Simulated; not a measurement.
`[CH3][In]([CH3])[NH2]` + `[SiH3][O][Al]([Cl])[Br]` → `[CH3][In]([NH2])[Br]` + `[CH3][Al]([Cl])[O][SiH3]`  (redistribution)

Gas-phase electronic energies from the program, PBE0-D4/def2-TZVP geometries. CCSD(T)/CBS adds triple-zeta CCSD(T) − MP2 to the extrapolated MP2 energy (def2 sets, frozen cores). Functionals use def2-TZVPP. Elements past krypton have def2 core potentials. For Br, In outer-core shells are correlated without core-valence functions, which leaves a few kJ/mol of doubt a bond. Scalar relativity is left out up to krypton. Each species was taken in one conformer, which may not be the lowest.

`[CH3][In]([CH3])[NH2]`:

Cartesian coordinates in Å:
```
C 0.580 2.027 -0.228
In -0.016 -0.016 0.068
C -0.330 -1.615 -1.332
N -0.336 -0.522 1.998
H -0.124 2.537 -0.887
H 1.567 2.072 -0.691
H 0.615 2.554 0.726
H 0.627 -1.951 -1.738
H -0.815 -2.459 -0.841
H -0.951 -1.284 -2.166
H -0.212 0.100 2.780
H -0.605 -1.440 2.311
```

`[SiH3][O][Al]([Cl])[Br]`:

Cartesian coordinates in Å:
```
Si -0.230 -0.884 1.213
O -0.094 0.076 -0.097
Al 0.208 1.037 -1.416
Cl -1.362 1.949 -2.418
Br 2.299 1.357 -2.121
H -1.329 -0.388 2.080
H 1.041 -0.876 1.982
H -0.533 -2.272 0.778
```

`[CH3][In]([NH2])[Br]`:

Cartesian coordinates in Å:
```
C 0.939 0.544 1.376
In -0.187 0.262 -0.407
N -0.877 -1.385 -1.317
Br -0.641 2.246 -1.846
H 1.883 1.027 1.122
H 0.381 1.198 2.047
H 1.133 -0.408 1.869
H -1.080 -2.219 -0.787
H -1.551 -1.265 -2.058
```

`[CH3][Al]([Cl])[O][SiH3]`:

Z-matrix (Å, degrees):
```
C
Al 1 1.929
H 1 1.094 2 110.7
H 1 1.092 2 111.8 3 121.0
H 1 1.094 2 110.6 3 -118.1
Cl 2 2.098 1 120.7 3 58.0
O 2 1.678 1 122.4 3 -122.1
Si 7 1.628 2 159.6 1 -178.8
H 8 1.487 7 109.4 2 143.5
H 8 1.487 7 109.8 2 -97.0
H 8 1.487 7 110.9 2 23.4
```

```csv
level,ΔE (kcal/mol)
r2SCANh,-6.5
CCSD(T)/def2-SVP,-5.6
```

Task: What does CCSD(T)/CBS give? (Estimate.)

Result: Computed: -4.9 kcal/mol. The listed levels differ from it by -1.6, -0.7 kcal/mol.

Largest T1 diagnostic among the species: 0.013.

In def2-TZVPP, CCSD(T) changes the Hartree–Fock value by +3.5 kcal/mol (the triples alone add +0.2 kcal/mol) and MP2 changes it by +4.1 kcal/mol. Leaving LDA and LC-ωPBE aside and taking each functional with its dispersion term where it has one, the values, not all of them listed here, spread over 2.0 kcal/mol, from B97M-V to PBE-QIDH.

CCSD(T)/CBS has its own doubt, a few kJ/mol and more with outer-core shells, so smaller differences from it don't rank the levels.

Wall-clock times of runs on species here (8 to 12 atoms): PBE0-D4/def2-TZVPP single point (4 runs), 1.4 to 4.2 s each; LC-wPBE/def2-TZVPP single point, 2.5 s; CCSD(T)/def2-SVP single point (4 runs), 2.2 to 7.5 s each; PBE0-D4/def2-TZVP relaxation (4 runs), 14 s to 2.9 min each; CCSD(T)/def2-TZVPP single point (4 runs), 50 s to 3.7 min each; PBE0-D4/def2-TZVP vibrational analysis (4 runs), 59 s to 3.7 min each. They ran on 4 threads of various AMD EPYC, Arm Neoverse and Intel Xeon processors (where recorded). Some hosts were shared, and the program was a development build.
